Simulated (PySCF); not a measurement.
# At(2+) (astatine, charge +2): LDA calculation

Configuration: [Xe] 4f14 5d10 6s2 6p3, high-spin 4S determinant. Calculation: PySCF 2.14, in def2-SVP with the def2 core potential (60 electrons); a scalar-relativistic core potential.

```
Total energy                : -261.1035 hartree
One-electron energy         : -437.6950 hartree
Hartree (Coulomb) energy    : 195.1483 hartree
Exchange-correlation energy : -18.5569 hartree
⟨S²⟩                        : 3.7504
⟨L²⟩                        : 0.000
Sum of ⟨r⟩                  : 29.32 bohr
Sum of ⟨r²⟩                 : 48.11 bohr²
Time after the integrals    : 0.18 s of wall time on 1 thread of Neoverse-V2 (shared host)
```

```tsv
shell	electrons	mean orbital energy (eV)	rms radius, mean of both spins (bohr)
5s α	1	-204.49	0.848
5s β	1	-204.15	0.848
5p α	3	-136.35	0.959
5p β	3	-136.02	0.959
5d α	5	-58.385	1.20
5d β	5	-57.852	1.20
6s α	1	-38.166	2.00
6s β	1	-36.382	2.00
6p α	3	-24.138	2.50
```

Energies and moments cover only the electrons outside the core potential. Spin-orbit coupling, which splits the p, d and f shells strongly at this Z, is absent. Spin-orbit coupling is strong in this species (close to jj coupling), so the high-spin LS determinant is a model state, not a physical level.
